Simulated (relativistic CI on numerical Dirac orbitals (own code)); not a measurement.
Line list: Forbidden lines, Es XXIX

Method of calculation: Dirac-Coulomb-Breit CI, separate exchange-only KLI orbitals for each configuration, model QED (radiative potential, 1s self-energy scaled to tabulated hydrogen-like ionisation energies), unscaled Slater integrals (own radial code, finite nucleus).

Configurations in the expansion (outside the closed core [Kr] 4d10 4f14): 5s2.5p6.5d3, 5s2.5p6.5d2.5f, 5s2.5p5.5d4, 5s2.5p6.5d2.6s, 5s2.5p6.5d2.5g, 5s.5p6.5d4, 5s2.5p6.5d2.6p, 5s2.5p6.5d.5f.6s, 5s.5p6.5d3.5f, 5s2.5p6.5d.6s.6p, 5s2.5p6.5d.5f2, 5s2.5p6.5f3, 5s2.5p6.5f2.6s, 5s2.5p6.5f2.5g, 5s2.5p6.5f2.6p, 5s2.5p6.5d.6s2, 5s2.5p6.5f.6s2, 5s2.5p6.5g.6s2, 5s2.5p6.6s2.6p, 5s2.5p6.5d.5g2, 5s2.5p6.5f.5g2, 5s2.5p6.5g2.6s, 5s2.5p6.5g3, 5s2.5p6.5g2.6p, 5p6.5d5, 5p5.5d6, 5s2.5p6.5d.5f.6p, 5s2.5p6.5f.6s.6p, 5s2.5p6.5f.5g.6p, 5s2.5p6.5f.6p2. Double excitations out of closed p, d and f shells are left out; levels of such configurations are missing from the list, as are those of other unlisted configurations, and high levels can miss mixing partners. These lack a partner that the ground configuration has and come out too high: 5s.5p6.5d3.5f.

```csv
λ vac (nm),Lower,Upper,Type,A (s⁻¹),E lower (cm⁻¹),E upper (cm⁻¹)
7.1170,5s2.5p6.5d3 4F_5/2 [2],5s2.5p6.5d2.6s 4F_3/2 [138],E2,2.20e+07,125832,1530924
43.042,5s2.5p6.5d3 4F_5/2 [2],5s2.5p6.5d3 2D_3/2 [16],M1,1.04e+04,125832,358164
49.491,5s2.5p6.5d3 4F_7/2 [8],5s2.5p6.5d3 2D_5/2 [19],M1,2.00e+04,271173,473230
54.259,5s2.5p6.5d3 4P_3/2 [10],5s2.5p6.5d3 2D_5/2 [19],M1,3.78e+04,288929,473230
57.272,5s2.5p6.5d3 4P_5/2 [12],5s2.5p6.5d3 2D_5/2 [19],M1,3.36e+04,298624,473230
58.444,5s2.5p6.5d3 2G_7/2 [5],5s2.5p6.5d3 2F_7/2 [15],M1,1.09e+04,149057,320160
59.054,5s2.5p6.5d3 2H_9/2 [6],5s2.5p6.5d3 2F_7/2 [15],M1,9.06e+03,150825,320160
59.437,5s2.5p6.5d3 2G_7/2 [5],5s2.5p6.5d3 2D_5/2 [14],M1,1.61e+04,149057,317301
61.313,5s2.5p6.5d3 4F_5/2 [2],5s2.5p6.5d3 4P_3/2 [10],M1,2.70e+04,125832,288929
61.418,5s2.5p6.5d3 4P_3/2 [10],5s2.5p6.5d3 2D_3/2 [18],M1,3.99e+04,288929,451749
61.887,5s2.5p6.5d3 2D_5/2 [7],5s2.5p6.5d3 2D_3/2 [16],M1,3.30e+04,196579,358164
62.080,5s2.5p6.5d3 4P_3/2 [3],5s2.5p6.5d3 4P_5/2 [12],M1,3.49e+04,137541,298624
63.857,5s2.5p6.5d3 2P_1/2 [11],5s2.5p6.5d3 2D_3/2 [18],M1,2.56e+04,295149,451749
64.132,5s2.5p6.5d3 2D_5/2 [14],5s2.5p6.5d3 2D_5/2 [19],M1,1.94e+04,317301,473230
64.447,5s2.5p6.5d3 4F_7/2 [8],5s2.5p6.5d3 2G_9/2 [17],M1,5.74e+04,271173,426339
64.905,5s2.5p5.5d4 4H°_13/2 [43],5s2.5p5.5d4 2K°_15/2 [94],M1,2.05e+04,1254443,1408513
64.974,5s2.5p6.5d3 2H_9/2 [6],5s2.5p6.5d3 2H_11/2 [13],M1,2.03e+04,150825,304732
65.306,5s2.5p6.5d3 4P_5/2 [12],5s2.5p6.5d3 2D_3/2 [18],M1,3.43e+04,298624,451749
66.055,5s2.5p6.5d3 4P_3/2 [3],5s2.5p6.5d3 4P_3/2 [10],M1,6.07e+04,137541,288929
68.304,5s2.5p6.5d3 4P_1/2 [4],5s2.5p6.5d3 2P_1/2 [11],M1,6.14e+04,148745,295149
68.804,5s2.5p6.5d3 4F_5/2 [2],5s2.5p6.5d3 4F_7/2 [8],M1,6.99e+04,125832,271173
69.591,5s2.5p6.5d3 4F_9/2 [9],5s2.5p6.5d3 2G_9/2 [17],M1,4.01e+04,282643,426339
70.499,5s2.5p5.5d4 4I°_15/2 [50],5s2.5p5.5d4 2K°_15/2 [94],M1,2.16e+04,1266667,1408513
72.706,5s2.5p6.5d3 4F_3/2 [1],5s2.5p6.5d3 4P_3/2 [3],M1,3.70e+04,0,137541
74.858,5s2.5p6.5d3 2G_7/2 [5],5s2.5p6.5d3 4F_9/2 [9],M1,1.85e+04,149057,282643
75.862,5s2.5p6.5d3 2H_9/2 [6],5s2.5p6.5d3 4F_9/2 [9],M1,3.13e+04,150825,282643
79.471,5s2.5p6.5d3 4F_3/2 [1],5s2.5p6.5d3 4F_5/2 [2],M1,4.70e+04,0,125832
81.889,5s2.5p6.5d3 2G_7/2 [5],5s2.5p6.5d3 4F_7/2 [8],M1,1.59e+04,149057,271173
82.835,5s2.5p6.5d3 2D_5/2 [7],5s2.5p6.5d3 2D_5/2 [14],M1,1.40e+04,196579,317301
97.996,5s2.5p6.5d3 2D_5/2 [7],5s2.5p6.5d3 4P_5/2 [12],M1,1.03e+04,196579,298624
```

Terms are leading LS components. Brackets give the number of a level in order of energy, since labels repeat. The list gives strong lines, with weight on those to low levels, among the lowest 200 of 2447 levels, so that lines to higher ones, which can be the strongest, are missing. Levels whose partners in the same complex of configurations lie outside the list can be far off, and so can their lines. Rates are taken at the computed energies, electric ones in the length gauge.

At this charge energies of transitions that change n are usually good to better than 1 %, and those within a shell (Δn = 0) to a few per cent. Terms inside the open d or f shell come out 10 to 20 % too wide with unscaled integrals.

LS names give the leading component of a level, which can be under half, so a name can repeat, a term be missing and a line seem to break the LS rules.

The calculation behind this took 2.9 s of wall time on one thread of Arm Neoverse V2. The host was shared with other jobs, which can slow a run.
